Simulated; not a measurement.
Input (r2SCAN/def2-TZVPD):

Input:
```yaml
crystal:
  periodic: [false, false, false]
  atoms:
    - {symbol: O, position_ang: [-0.00000000, -0.00000000, -1.13481261]}
    - {symbol: C, position_ang: [0.00000000, 0.00000000, 0.04054995]}
    - {symbol: N, position_ang: [0.00000000, 0.00000000, 1.26217160]}
basis:
  gaussian:
    orbitals: def2-TZVPD
hamiltonian:
  xc: {name: r2SCAN}
total_charge: 1
magnetization: {spin_polarized: true, initial_magnetization: 2}
```

End of the output:

```
integrals: 0.02 GiB planned
537 factors; their error is unknown
mean field: 0.34 GiB planned
mean field evaluation 1: about -4553.2230 eV, gradient 4.4e1 eV
mean field evaluation 2: about -4510.9558 eV, gradient 1.0e2 eV
mean field evaluation 4: about -4559.0090 eV, gradient 7.0e0 eV
mean field evaluation 8: about -4559.2549 eV, gradient 4.2e-2 eV
mean field evaluation 16: about -4559.2541 eV, gradient 4.4e-5 eV
mean field -4559.25412409 eV, -167.5494986870 hartree, gradient 8.9e-6 eV, S^2 2.044350; 0 other end points of the search recorded, 0 dependent functions left out
reference -4559.25413151 eV, -167.5494989594 hartree; 11, 9 occupied and 103, 105 virtual orbitals, 537 factors
Total energy: -4559.25413151 eV, -167.5494989594 hartree
```

This state (charge 1, triplet) is run at the relaxed geometry of the species with charge 0 and multiplicity 2.
